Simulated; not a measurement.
Consider the formal exchange of groups at a C–Si bond: `[SiH3]C1=CS1` + CH₄ → `CC1=CS1` + SiH₄.

Gas-phase electronic energies from the program, PBE0-D4/def2-TZVP geometries. CBS: MP2 limit from def2 TZ/QZ plus the TZ coupled-cluster correction, frozen cores. This one scheme is used for every species. DFT in def2-TZVPP.

```tsv
level	ΔE (kJ/mol)
PBE-QIDH	46.8
BLYP	49.5
```

Q: What does CCSD(T)/CBS give? (Estimate.)

A: The calculation gave: +51.9 kJ/mol. The listed levels differ from it by -5.1, -2.4 kJ/mol.

Q: What do rigid-rotor, harmonic-oscillator terms from PBE0-D4/def2-TZVP frequencies (298.15 K, 1 bar) make of the CCSD(T)/CBS value? (Estimate.)

A: Computed: ΔZPE = -3.0 kJ/mol, ΔH = +47.1 kJ/mol, ΔS = -6 J/(mol·K), ΔG = +48.8 kJ/mol.

Largest T1 diagnostic among the species: 0.013.

In def2-TZVPP, CCSD(T) changes the Hartree–Fock value by +6.1 kJ/mol (the triples alone add +1.8 kJ/mol) and MP2 changes it by +8.4 kJ/mol. Leaving LDA and LC-ωPBE aside and taking each functional with its dispersion term where it has one, the values, not all of them listed here, spread over 8.0 kJ/mol, from ωB97X-V to BLYP-D4. LDA lies −7.8 kJ/mol from PBE without D4.

CCSD(T)/CBS has its own doubt, a few kJ/mol and more with outer-core shells, so smaller differences from it don't rank the levels.

Wall-clock times of runs on species here (5 to 8 atoms): BLYP-D4/def2-TZVPP single point (4 runs), 0.25 to 2.3 s each; PBE0-D4/def2-TZVP vibrational analysis (4 runs), 1.7 s to 2.1 min each. They ran on 2 threads of Arm Neoverse V1 or Arm Neoverse V2 (where recorded). Some hosts were shared with other jobs. The program was a development build.
